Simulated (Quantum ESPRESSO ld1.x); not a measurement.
Results of a calculation; reference values are marked as such.
Task: The aim is the einsteinium ion Es3+ in [Rn] 5f10. What will ld1.x (Quantum ESPRESSO 7.5) do with this input?

```
 &input
    zed=99.0,
    iswitch=1,
    rel=2,
    dft='BLYP',
    config='[Rn] 5f10',
    lsmall=.true.,
    confg=1,
    prefix='ld1',
    max_out_wfc=37,
    file_charge='ld1.rho',
 /
```

Result: Refused. The program stops in ld1_readin with "reading input namelist": the namelist holds a keyword that &input does not know.

Output (excerpt):

```
     Program LD1 v.7.5 starts

 %%%%%%%%%%%%%%%%%%%%%%%%%%%%%%%%%%%%%%%%%%%%%%%%%%%%%%%%%%%%%%%%%%%%%%%%%%%%%%
     Error in routine ld1_readin (5010):
     reading input namelist
 %%%%%%%%%%%%%%%%%%%%%%%%%%%%%%%%%%%%%%%%%%%%%%%%%%%%%%%%%%%%%%%%%%%%%%%%%%%%%%

     stopping ...
```

Run on one thread of a shared host, so times are rough (Intel(R) Xeon(R) Processor @ 2.60GHz): 0.41 s of CPU time, 0.84 s wall, peak memory 26 MiB.
